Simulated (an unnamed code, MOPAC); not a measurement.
System: C3H7O, net charge 1, singlet state. SMILES: CCC=[OH+]

Atoms: C1, C2, C3, O4, H5, H6, H7, H8, H9, H10, H11. Bonds: C1-C2, C1-H5, C1-H6, C1-H7, C2-C3, C2-H8, C2-H9, C3-O4, C3-H10, O4-H11.

Bond lengths (Å) and angles (degrees) optimised at PM7 with MOPAC; HF/STO-3G with the unnamed code; HF/3-21G with the unnamed code; PBE/6-31G* with the unnamed code; B3LYP/6-31G* with the unnamed code; MP2/6-31G* with the unnamed code, each started from the B3LYP-D3(BJ)/def2-TZVP structure (unnamed code) of the last column. A row stands for all coordinates that are equal there; 13 of 20 kinds are shown. 6-31G* holds six Cartesian d functions. No wavenumbers were computed at HF/STO-3G, PBE/6-31G*, MP2/6-31G*, so these may be saddle points.

```csv
coordinate,PM7,HF/STO-3G,HF/3-21G,PBE/6-31G*,B3LYP/6-31G*,MP2/6-31G*,B3LYP-D3(BJ)/def2-TZVP
C1-C2,1.519,1.541,1.539,1.529,1.530,1.524,1.522
C1-H5,1.100,1.087,1.085,1.105,1.096,1.094,1.092
C1-H7,1.111,1.086,1.081,1.100,1.092,1.091,1.088
C2-C3,1.454,1.526,1.473,1.461,1.463,1.463,1.453
C2-H8,1.134,1.096,1.091,1.116,1.107,1.103,1.104
C3-O4,1.276,1.281,1.265,1.279,1.268,1.270,1.262
C3-H10,1.113,1.112,1.074,1.101,1.092,1.090,1.090
O4-H11,1.036,0.999,0.979,0.998,0.987,0.992,0.982
C1-C2-C3,114.5,115.0,114.9,116.7,116.6,115.9,116.7
C2-C3-O4,124.7,126.3,125.6,124.8,125.2,125.0,125.1
C2-C1-H5,113.5,111.4,111.8,112.2,112.1,112.0,111.9
C2-C1-H7,110.9,108.1,108.9,109.4,109.2,109.2,109.5
C1-C2-H8,110.0,112.1,111.6,113.3,113.0,112.8,113.2
```

Mean signed difference of all 10 bond lengths from B3LYP-D3(BJ)/def2-TZVP: PM7 0.019 Å, HF/STO-3G 0.012 Å, HF/3-21G -0.003 Å, PBE/6-31G* 0.012 Å, B3LYP/6-31G* 0.005 Å, MP2/6-31G* 0.004 Å.
